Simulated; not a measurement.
Sb+, configuration [Kr] 4d10 5s2 4f2 (not the ground configuration). Calculated with a radial shooting solver on a logarithmic mesh with Libxc functionals: Dirac Kohn-Sham, PBE, spin-unpolarised, spherical densities, finite nucleus; open shells fill j = l - 1/2 first; Fermi nuclear charge, rms radius 4.6802 fm.

Spin-orbit splittings of the eigenvalues, e(l+1/2) - e(l-1/2), with zeta = 2 splitting/(2l+1) and mean radii in bohr:

| shell | occ. | splitting (eV) | zeta (eV) | <r> j=l-1/2 | <r> j=l+1/2 |
|---|---|---|---|---|---|
| 2p | 6 | 251.8 | 167.9 | 0.1033 | 0.1087 |
| 3p | 6 | 46.47 | 30.98 | 0.3208 | 0.3321 |
| 3d | 10 | 9.658 | 3.863 | 0.3033 | 0.3069 |
| 4p | 6 | 8.599 | 5.733 | 0.8319 | 0.8608 |
| 4d | 10 | 1.257 | 0.5030 | 1.014 | 1.026 |
| 4f | 2 | 0.001145 | 0.0003271 | 6.111 | 6.115 |

The calculation behind this took 0.18 s (wall time) on one thread (processor not recorded).
